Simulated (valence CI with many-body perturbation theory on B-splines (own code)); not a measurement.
The numbers below are computed, except where a source is named.
Basis-set convergence for Fr XV

Level of theory: valence CI with perturbative core correlation (CI+MBPT): five valence electrons over a frozen Dirac-Fock core [Xe] 4f14, radial functions for each j: 7 s, 7 p, 8 d, 6 f, 4 g, 1 h, with the one-electron correlation potential Σ1 (screened to all orders), the two-electron term Σ2, the three-electron term Σ3, Breit, model QED; selected single and double excitations, second order for the rest, scaled by the run's own slope (own B-spline code, finite nucleus).

No measured levels were compared; by estimate terms of the open shell hold to 2 to 4 % of their energy, and close levels can change places. Among the levels kept, up to 430 cm⁻¹ of a level comes from second order outside the variational space, and about a tenth of that is noise between levels of different J, which matters for small intervals. Only levels of the ground parity were solved; by the run's estimate the other parity begins above the list, which can be wrong where configurations are misplaced.

The reference run has the lowest level (5d3/2^4 5d5/2) J=5/2 and an ionisation energy of 294.122 eV. Its largest variational space holds 19993 state functions.

Levels are named by their leading jj configuration (3d3/2^4 stands for four electrons in 3d with j = 3/2), which in mixed levels can hold well under half, so a name can repeat and another be missing. Letters in brackets count levels of one name in rising energy.

Changed runs:
A. basis 6 s, 6 p, 5 d, 5 f, 1 g
B. basis 5 s, 5 p, 4 d, 4 f

Excitation energies of the reference run in cm⁻¹, and shifts in cm⁻¹:

| Level | Reference | A | B |
| --- | --- | --- | --- |
| (5d3/2^3 5d5/2^2) J=5/2 [a] | 32640 | -72 | +50 |
| (5d3/2^3 5d5/2^2) J=7/2 [a] | 50556 | +56 | +813 |
| (5d3/2^3 5d5/2^2) J=3/2 [a] | 52294 | +74 | +725 |
| (5d3/2^3 5d5/2^2) J=11/2 | 54509 | +127 | +863 |
| (5d3/2^3 5d5/2^2) J=9/2 | 59224 | +85 | +1053 |
| (5d3/2^3 5d5/2^2) J=5/2 [b] | 61640 | +53 | +1011 |
| (5d3/2^3 5d5/2^2) J=1/2 | 64626 | +103 | +979 |
| (5d3/2^3 5d5/2^2) J=7/2 [b] | 70769 | +181 | +1572 |
| (5d3/2^2 5d5/2^3) J=5/2 [a] | 83617 | +29 | +597 |
| (5d3/2^3 5d5/2^2) J=3/2 [b] | 87768 | +244 | +1483 |
| (5d3/2^2 5d5/2^3) J=7/2 [a] | 92453 | -20 | +837 |
| (5d3/2^2 5d5/2^3) J=11/2 | 95305 | +66 | +845 |
| Ionisation energy (eV) | 294.122 | -0.069 | -0.158 |

Timing: 3 timed runs behind this needed 2.1 to 6.1 min of wall time each, on one thread of Arm Neoverse N1. The hosts were shared with other jobs.
